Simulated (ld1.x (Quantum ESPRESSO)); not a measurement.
## Configuration tests for V (Z = 23) (ultrasoft)

| Quantity | Value |
| --- | --- |
| Element | V |
| Generator | ld1.x (Quantum ESPRESSO) 7.5 |
| Type | ultrasoft |
| Functional | Wu–Cohen |
| Relativity | scalar-relativistic |
| Frozen core | [Ne] |
| Valence charge | 13 |
| Reference configuration | 3s2 3p6 3d3 4s2 4p0 |
| Partial waves | 3s (bound): rcut 1.50, rcutus 1.65 bohr; 4s (bound): rcut 1.50, rcutus 1.65 bohr; 3p (bound): rcut 1.40, rcutus 1.55 bohr; 4p (bound, empty): rcut 1.40, rcutus 1.55 bohr; 3d (bound): rcut 2.00, rcutus 2.10 bohr; 3d channel at 0.2 Ry: rcut 2.00, rcutus 2.10 bohr |
| Local potential | all-electron potential smoothed inside 1.30 bohr (lloc = -1) |
| Core correction | Bessel-smoothed model core, default radius (core density twice the valence density) |
| Augmentation charge | PSQ, inside the norm-conserving radii |

Energies are relative to the spin-unpolarised reference configuration 3s2 3p6 3d3 4s2 4p0; without spin polarisation the order of configurations can differ from experiment.

Its overlap operator is not positive definite in a basis up to 400 Ry (lowest eigenvalue p -4.99), so the file is unfit for use: the generalised eigenproblem breaks down once the basis is large enough, and its test numbers describe a broken file.

```tsv
valence configuration	charge	ΔE all-electron (eV)	error AE − PS (meV)
3s2 3p6 3d3 4s1 4p0	+1	7.759	-1.0
3s2 3p6 3d3 4s0 4p0	+2	21.912	-11
3s2 3p6 3d2 4s0 4p0	+3	50.793	-409
3s2 3p5 3d3 4s2 4p0	+1	50.888	-167
3s2 3p6 3d3.5 4s1.5 4p0	0	0.053	-13
3s2 3p6 3d4 4s0 4p0	+1	7.127	-62
3s2 3p6 3d3 4s0 4p2	0	6.909	-34
```

The ghost test of this file was not conclusive.

The calculation behind this needed 1.5 s of wall time on one thread (processor not recorded).
